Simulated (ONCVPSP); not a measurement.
# cadmium ONCV: all-electron and pseudo phase curves

ONCVPSP 4.0.1 input, shortened (lines: element, Z, core and valence counts, functional; n l f; lmax; l rc ep ncon nbas qcut; lloc lpopt rc5 dvloc0; l nproj debl; icmod fcfact rcfact), PBEsol, scalar-relativistic:

```
  Cd 48.00    8    3  -116133      upf
    1    0    2.00
    2    0    2.00
    2    1    6.00
    3    0    2.00
    3    1    6.00
    3    2   10.00
    4    0    2.00
    4    1    6.00
    4    2   10.00
    5    0    1.00
    5    1    1.00
    3
    0    2.45    0.00    4    8    3.40
    1    2.65    0.00    4    7    3.30
    2    1.80    0.00    4    9    6.90
    3    2.80    0.40    4    7    4.60
    4    5    1.20    0.00
    0    2    2.40
    1    1    2.00
    2    2    3.10
    3    1    1.30
    1    0.30    0.00
```

The phase is arctan(r·R′/R) of the radial function R(r), unwrapped; energies in Ha, scanned from -2 to 5 Ha. A pole is an energy at which the radial function vanishes at the test radius. The pseudo phase is shifted by a multiple of π to meet the all-electron one at the reference energy, and phase errors are pseudo minus all-electron; the curves can meet again beyond the range given. Levels narrower than the energy grid can be missing from the lists of poles. n/a: not evaluated, since a narrow level or a reset projector energy made the automatic matching unsafe.

```json
{"channel": "s", "radius (bohr)": "2.49", "reference energy (Ha)": "-0.26", "poles, all-electron": "0.86", "poles, pseudo": "0.85, 4.97", "unbroken range about the reference energy with phases within 0.05 rad": "below 4.9", "phase error 1 Ha above the reference energy (rad)": "-0.001"}
{"channel": "p", "radius (bohr)": "2.69", "reference energy (Ha)": "-0.08", "poles, all-electron": "1.13", "poles, pseudo": "1.06, 4.11", "unbroken range about the reference energy with phases within 0.05 rad": "n/a", "phase error 1 Ha above the reference energy (rad)": "n/a"}
{"channel": "d", "radius (bohr)": "1.83", "reference energy (Ha)": "-0.50", "poles, all-electron": "-0.01", "poles, pseudo": "-0.02, 2.88", "unbroken range about the reference energy with phases within 0.05 rad": "below 1.6", "phase error 1 Ha above the reference energy (rad)": "-0.015"}
{"channel": "f", "radius (bohr)": "2.84", "reference energy (Ha)": "0.40", "poles, all-electron": "1.45, 3.42", "poles, pseudo": "1.56, 3.48", "unbroken range about the reference energy with phases within 0.05 rad": "below 1.5", "phase error 1 Ha above the reference energy (rad)": "+0.039"}
```

Note: ghosts flagged at negative energy: s at -144.8 eV, p at -50.4 eV; GHOST(+) flagged for d at 78.7 eV. A true bound ghost makes a file unfit for plane-wave use.

Phases in the f channel:

```csv
E (Ha),all-electron,pseudo
-1.98,1.381,1.381
-1.62,1.363,1.363
-1.26,1.338,1.338
-0.90,1.304,1.304
-0.54,1.250,1.251
-0.18,1.156,1.156
0.18,0.935,0.936
0.54,0.122,0.123
0.90,-1.098,-1.084
1.26,-1.462,-1.434
1.62,-1.666,-1.592
1.98,-2.131,-1.738
2.34,-4.208,-2.071
2.70,-4.543,-3.889
3.06,-4.647,-4.507
3.42,-4.713,-4.685
3.78,-4.773,-4.907
4.14,-4.857,-6.863
4.50,-5.058,-7.599
4.86,-6.461,-7.712
```

Time and hardware: the ONCVPSP run behind this took 3.2 s (wall time) on one thread (processor not recorded).
